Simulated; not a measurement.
Q: All-electron atom: Sg0.25+ in [Rn] 5f14 6d(up 2, down 2) 7s(up 1, down 0.75) (fractional occupations, a model configuration). All-electron calculation, scalar-relativistic Kohn-Sham, SCAN, spin-polarised, spherical densities, finite nucleus; meta-GGA in the generalised Kohn-Sham scheme; Fermi nuclear charge, rms radius 5.97 fm (estimated from 0.836 A^(1/3) + 0.57 fm). Program: a radial shooting solver on a logarithmic mesh with Libxc functionals. Some entries of the table are withheld. Estimate them.

orbital  occ.  eigenvalue (eV)  <r> (bohr)  <1/r> (bohr^-1)
1s up       1        -165865.0     0.01087            163.2
1s down     1        -165865.0     0.01087            163.2
2s up       1        -32921.76     0.04556            38.59
2s down     1        -32921.75     0.04556            38.59
2p up       3        -25655.18     0.04465            29.10
2p down     3        -25655.18     0.04465            29.10
3s up       1        -8698.110      0.1183            13.94
3s down     1        -8698.109      0.1183            13.94
3p up       3        -6736.543      0.1262            11.36
3p down     3        -6736.542      0.1262            11.36
3d up       5        -5397.763      0.1160            10.31
3d down     5        -5397.761      0.1160            10.31
4s up       1        -2410.254      0.2530            6.103
4s down     1        -2410.253      0.2530            6.103
4p up       3        -1772.620      0.2793            5.121
4p down     3        -1772.618      0.2793            5.121
4d up       5        -1260.068      0.2885            4.599
4d down     5        -1260.065      0.2885            4.599
4f up       7        -763.7676      0.2763            4.248
4f down     7        -763.7642      0.2763            4.248
5s down     1        -586.1931      0.5069            2.851
5s up       1        -586.1837      0.5069            2.851
5p down     3        -378.8486      0.5789            2.387
5p up       3        -378.8396      0.5789            2.387
5d down     5        -197.3262      0.6600            2.027
5d up       5        -197.3245      0.6600            2.027
6s up       1         -91.2781       1.089            1.234
6s down     1         -91.2580       1.088            1.234
6p up       3         -42.0742       1.387           0.9335
6p down     3         -42.0167       1.386           0.9344
5f up       7              (1)         (2)            1.523
5f down     7              (3)         (4)            1.523
7s up       1          -8.9531       2.904           0.4365
7s down  0.75          -8.7556       2.899           0.4374
6d up       2          -5.6379       2.283              (5)
6d down     2          -5.4906       2.279              (6)

A: 
(1) 5f up eigenvalue (eV): -31.3753
(2) 5f up <r> (bohr): 0.8621
(3) 5f down eigenvalue (eV): -31.3684
(4) 5f down <r> (bohr): 0.8618
(5) 6d up <1/r> (bohr^-1): 0.5657
(6) 6d down <1/r> (bohr^-1): 0.5673

Timing: the calculation behind this took 0.47 s (wall time) on one thread (processor not recorded).
